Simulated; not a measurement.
Reaction (ligand exchange at the Si–N bond): `CN[SiH2][SiH3]` + `O[SiH2]S` → `[SiH3][SiH2]O[SiH2]S` + CH₃NH₂

Program: an electronic-structure code. Geometries: PBE0-D4/def2-TZVP. ΔE: electronic, gas phase. CCSD(T)/CBS adds triple-zeta CCSD(T) − MP2 to the extrapolated MP2 energy (def2 sets, frozen cores). One conformer a species, not always the lowest.

| level | ΔE (kJ/mol) |
| --- | --- |
| MP2/def2-QZVPP | -57.1 |
| MP2/CBS(def2) | -57.0 |

(1) What does CCSD(T)/CBS give? (Estimate.)

Largest T1 diagnostic among the species: 0.012.

Results:

(1) The program gave: -58.0 kJ/mol. The listed levels differ from it by 0.9, 1.0 kJ/mol.

From PBE to PBE0 (25 % exact exchange), in def2-TZVPP and without D4, ΔE moves by −3.7 kJ/mol. The D4 term adds −5.3 kJ/mol with B3LYP and −3.3 kJ/mol with PBE0; it sums over pairs of atoms, weighted by their polarisabilities, and B3LYP, whose exchange is more repulsive, gets the larger term. In def2-TZVPP, CCSD(T) changes the Hartree–Fock value by +8.8 kJ/mol (the triples alone add +1.2 kJ/mol) and MP2 changes it by +9.9 kJ/mol.

B3LYP here is the variant with VWN-RPA as its local correlation; programs differ in this.

CCSD(T)/CBS has its own doubt, a few kJ/mol and more with outer-core shells, so smaller differences from it don't rank the levels.

Wall times of runs on species here (7 to 13 atoms): PBE0-D4/def2-TZVPP single point (4 runs), 1.1 to 6 s each; PBE0-D4/def2-TZVP vibrational analysis (3 runs), 25 s to 1.9 min each. They ran on 2 to 4 threads of AMD EPYC 7571 or Arm Neoverse V1 (where recorded). Some hosts were shared, and the program was a development build.
